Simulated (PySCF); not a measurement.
# A small calculation by hand: refractive index and permittivity of the vapour

B(H)2(Me)(NH3) (CH₈BN), SMILES BC.N (of its parts, which are bonded in the computed structure), neutral, multiplicity 1.

The structure is a stationary point at B3LYP-D3(BJ)/def2-SVP.

ωB97X/def2-TZVPD (PySCF) gives a mean static polarisability of 44.3 bohr³ and a dipole moment of 5.07 D. Take an ideal gas at 298.15 K and 1 bar, whether or not the substance is that volatile.

Q: Work out n − 1 in the optical limit and the static ε − 1.

A: 
Polarisability volume α' = 44.3 × 0.148185 = 6.56 Å³. Number density N = p/kT = 2.43e-5 Å⁻³.
Dilute limit of Lorentz–Lorenz: n − 1 = 2π N α' = 0.0010.
Orientation term of Debye: μ²/(3kT) = 8.098 Å³ × μ²(D²) = 208.15 Å³.
ε − 1 = 4π N (α' + μ²/3kT) = 0.066. Orientation of the dipole supplies 97 % of the static response; it can't follow optical fields. Vibrational polarisation and dispersion are left out.
